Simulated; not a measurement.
The xenon ion Xe2+, configuration [Kr] 4d10 5s2 5p4.

All-electron calculation, scalar-relativistic Kohn-Sham, BP86, spin-polarised, spherical densities, finite nucleus; open shells are filled with parallel spins first (spin-orbit coupling, left out, can overturn this in heavy ions); Fermi nuclear charge, rms radius 4.7859 fm. Program: a radial shooting solver on a logarithmic mesh with Libxc functionals.

Energy parts (eV):
total: -202644.643
kinetic: 213089.498
electron-nucleus: -489335.343
Hartree: 78694.679
exchange-correlation: -5093.477

Orbitals (lengths in bohr, moments of r in powers of bohr; <r^-3> diverges for s and p1/2):
| orbital | occ. | eigenvalue (eV) | <r^-3> |
|---|---|---|---|
| 1s up | 1 | -34398.15 | - |
| 1s down | 1 | -34398.07 | - |
| 2s up | 1 | -5371.645 | - |
| 2s down | 1 | -5371.604 | - |
| 2p up | 3 | -4822.489 | 6171 |
| 2p down | 3 | -4822.416 | 6171 |
| 3s up | 1 | -1115.908 | - |
| 3s down | 1 | -1115.833 | - |
| 3p up | 3 | -938.5157 | 1191 |
| 3p down | 3 | -938.4302 | 1191 |
| 3d up | 5 | -675.3325 | 164.0 |
| 3d down | 5 | -675.2507 | 164.0 |
| 4s up | 1 | -218.9044 | - |
| 4s down | 1 | -218.7292 | - |
| 4p up | 3 | -162.7088 | 238.3 |
| 4p down | 3 | -162.5270 | 238.4 |
| 4d up | 5 | -80.7995 | 25.33 |
| 4d down | 5 | -80.5293 | 25.43 |
| 5s up | 1 | -40.0965 | - |
| 5s down | 1 | -38.6019 | - |
| 5p up | 3 | -27.4231 | 29.95 |
| 5p down | 1 | -25.8754 | 29.95 |

The highest occupied level is 5p down at -25.875 eV. Summed over all electrons, <r^2> = 42.72 bohr^2, which gives a Langevin (diamagnetic) susceptibility term of -33.8 x 10^-6 cm^3/mol. The density falls to 0.001 e/bohr^3 at r = 3.85 bohr. Spin moment in Bohr magnetons: 2.

Run time: the run behind this took 0.29 s of wall time on one thread (processor not recorded).
